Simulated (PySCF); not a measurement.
Calculation: r2SCAN-D4/def2-TZVP (PySCF). All species are isolated molecules in the gas phase. One relaxed conformer stands for a flexible species; it need not be the lowest. Excitations are Tamm–Dancoff values on a coarser integration grid. The basis has no diffuse functions, so Rydberg states are missing or too high.

Reference species (SMILES): `C(S)CC` (C–C–C–S torsion -177°, C–C–S–H torsion -62°) (neutral, multiplicity 1).

```yaml
HOMO–LUMO gap: 5.71 eV
T1 excitation (TDA): 5.19 eV
HOMO: -5.74 eV
```

Changed species: `CC(C)S` (C–C–S–H torsion 63°).

Problem. Give the shifts of the HOMO–LUMO gap, T1 excitation (TDA) and HOMO.

Solution. the HOMO–LUMO gap falls by 0.06 eV, to 5.65 eV; the T1 excitation (TDA) decreases by 0.07 eV, to 5.12 eV; the HOMO hardly moves.
